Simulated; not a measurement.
The europium ion Eu40+, configuration [Ne] 3s2 3p5.75 3d5 4f0.25 (fractional occupations, a model configuration). All-electron calculation, scalar-relativistic Kohn-Sham, exchange-only LDA, spin-polarised, spherical densities, point nucleus; open shells are filled with parallel spins first (spin-orbit coupling, left out, can overturn this in heavy ions). Program: a radial shooting solver on a logarithmic mesh with Libxc functionals.

Local quantities along the radius. ELF = 1/(1 + alpha^2) is the electron localisation function; alpha = (tau - tau_W)/tau_unif compares the Pauli kinetic energy density with that of the uniform gas (summed over spins). tau is taken from the large components.

r (bohr)    ELF    alpha
0.001816  0.999  0.02579
0.002309  0.999  0.02789
0.002911  0.999  0.03097
0.003672  0.999  0.03561
0.004668  0.998  0.04297
0.005886  0.997  0.05422
0.007483  0.995  0.07351
0.009437  0.989   0.1062
0.012     0.972   0.1696
0.01513   0.922   0.2915
0.01923   0.770   0.5465
0.02426   0.511   0.9782
0.03083   0.337    1.404
0.03889   0.377    1.285
0.04943   0.591   0.8326
0.06234   0.754   0.5705
0.07862   0.761   0.5601
0.09995   0.541   0.9206
0.126     0.298    1.536
0.1602    0.441    1.125
0.2021    0.736   0.5983
0.2569    0.809   0.4862
0.324     0.679   0.6868
0.4118    0.214    1.914
0.5194    0.012    9.246
0.6603    0.001    33.97
0.8327    0.000    100.5
1.059     0.000    562.7

On this mesh the ELF has minima near r = 0.034, 0.13 bohr, which separate the shells, and maxima near 0.070 (0.78), 0.26 (0.81).

Cost: the run behind this took 0.14 s (wall time) on one thread of Intel Xeon Platinum 8375C. The host was shared with other jobs.
